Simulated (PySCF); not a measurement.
Compound: Ag(CO)3, C3AgO3 (doublet state).
Structure used (PBE0-D3(BJ)/def2-SVP), in Å, numbered top down from 1:
```
atom  x, y, z in Å
Ag1   -0.0218   -0.0170    0.0046
C2     2.0394    0.0260   -0.1302
O3     3.1754    0.0544   -0.2152
C4    -1.0323    1.7847    0.0885
O5    -1.5717    2.7878    0.1225
C6    -1.0246   -1.8161    0.0569
O7    -1.5643   -2.8198    0.0730
```

Method: PBE0-D3(BJ)/def2-SVP geometry optimisation, gas phase, def2 core potentials past Kr (PySCF).

Q: Which atoms are bound to Ag1, and at what distances?

A: 3 atoms: C6 2.060 Å, C2 2.066 Å, C4 2.067 Å. The nearest atom not counted as bound is O7, at 3.20 Å (others tie with it).

Q: List the angles at Ag1.

A: 
```
    angle  degrees  distance of the outer atoms (Å)
C4–Ag1–C6    121.5                             3.60
C2–Ag1–C6    120.4                             3.58
C2–Ag1–C4    118.2                             3.55
```

Q: What is the shape at Ag1?

A: Planar: angles 121.5°, 120.4° and 118.2°, sum 360.0°, 0.00 Å off the plane of its three neighbours.

Q: What are the other bond lengths?

A: C2–O3 1.139 Å; C4–O5 1.139 Å; C6–O7 1.140 Å.

Q: Give some angles away from the centre.

A: Ag1–C2–O3 179.4°, Ag1–C4–O5 178.8°, Ag1–C6–O7 178.9°.

Q: What are the rotational constants (commonest isotopes, rigid rotor)?

A: A = 1602, B = 1529, C = 782.3 MHz: an asymmetric top.

Charge 0, doublet. ⟨S²⟩ = 0.752 (exact for a doublet: 0.75). No PBE0-D3(BJ)/def2-SVP frequencies stand behind this structure, so it isn't proved a minimum.

For an open-shell metal species like this, the optimisation's SCF solution wasn't tested for stability and no frequencies at its level were run, so a lower state or another shape may exist.

Cost: the PBE0-D3(BJ)/def2-SVP geometry optimisation behind this (7 atoms in its input) took 1.8 min of wall time on one thread (processor not recorded).
